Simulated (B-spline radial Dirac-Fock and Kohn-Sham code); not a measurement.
A summary of the ionisation energies of nobelium (Z = 102) against charge, from Dirac-Fock ΔSCF + Breit + QED and from the NIST table. The largest relative steps of the computed values, from charge +5 on, come at No²⁴⁺ (78 electrons left, 520.1 to 709.2 eV); No⁷⁴⁺ (28 electrons left, 6208.6 to 9799.5 eV); No⁹²⁺ (10 electrons left, 15838.0 to 33897.3 eV); No¹⁰⁰⁺ (2 electrons left, 42615.0 to 166048.8 eV). The median of |NIST − computed| / NIST over the 99 ions is 2.02 %.

```csv
charge,computed (eV),NIST (eV)
0,5.47,6.62621
7,120.7,119
17,342.2,367
24,709.2,701
31,957.3,969
38,1427.2,1500
45,2326.6,2200
52,2915.6,2860
59,3916.4,3878
66,5032.0,4850
73,6208.6,6210
80,11008.0,11200
87,13581.8,12980
94,34966.9,32700
101,168803.2,168804
```
